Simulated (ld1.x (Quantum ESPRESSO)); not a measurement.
# praseodymium: excitation energies, all-electron against RRKJ

* Element: Pr (Z = 59)
* Generator: ld1.x (Quantum ESPRESSO) 7.5
* Type: norm-conserving RRKJ (Kleinman–Bylander form)
* Functional: PBEsol
* Relativity: non-relativistic
* Frozen core: [Kr]
* Valence charge: 23
* Reference configuration: 4d10 4f3 5s2 5p6 5d0 6s2 6p0
* Partial waves: 5p (bound): rc 2.20 bohr; 4d (bound): rc 1.25 bohr; 4f (bound): rc 1.60 bohr; 5s (bound): rc 1.80 bohr
* Local potential: the s channel
* Core correction: a·sin(br)/r model core, default radius (core density twice the valence density)

Occupied shells without a wave of their own: 6s. They enter only through the test configuration that unscreens the potential, and ld1.x also counts them in the model core charge.

Energies are relative to the spin-unpolarised reference configuration 4d10 4f3 5s2 5p6 5d0 6s2 6p0; without spin polarisation the order of configurations can differ from experiment. Not all tests gave a result: 1 of 7 tests not solved or not reliable. Left out of the table: 4d10 4f3 5s2 5p6 5d1 6s1 6p0 (solver errors, printed error -6005 eV).

ld1.x takes every shell without a wave as core, so the model core holds the 6s electrons as well and exchange and correlation see them twice. This cancels in the reference configuration, but the file is broken for other ones, and its errors say nothing about a proper core correction.

| valence configuration | charge | ΔE all-electron (eV) | error AE − PS (meV) |
| --- | --- | --- | --- |
| 4d10 4f3 5s2 5p6 5d0 6s1 6p0 | +1 | 5.451 | -9636 |
| 4d10 4f3 5s2 5p6 5d0 6s0 6p0 | +2 | 15.459 | -949 |
| 4d10 4f2 5s2 5p6 5d0 6s0 6p0 | +3 | 40.123 | -969 |
| 4d10 4f2 5s2 5p6 5d1 6s1 6p0 | +1 | 9.623 | -1888 |
| 4d10 4f3 5s1 5p6 5d0 6s2 6p0 | +1 | 40.353 | -28 |
| 4d10 4f3 5s2 5p6 5d0 6s1.5 6p0 | +0.5 | 2.175 | -68 |

Levels in the configuration 4d10 4f3 5s2 5p6 5d0 6s1 6p0:

```
level  all-electron (eV)  pseudo (eV)
   4d           -118.763     -123.248
   4f             -9.773      -14.204
   5s            -40.944      -45.333
   5p            -26.822      -31.160
   6s             -7.683       -0.696
```

These tests converged, but a pseudo level misses the all-electron one widely, so the file describes the atom poorly there or has found another state: 4d10 4f3 5s2 5p6 5d0 6s1 6p0: 6s by 7.0 eV (a node warning on the way); 4d10 4f3 5s2 5p6 5d0 6s0 6p0: empty 6s by 6.0 eV.

Timing: the calculation behind this took 3.9 s of wall time on one thread (processor not recorded).
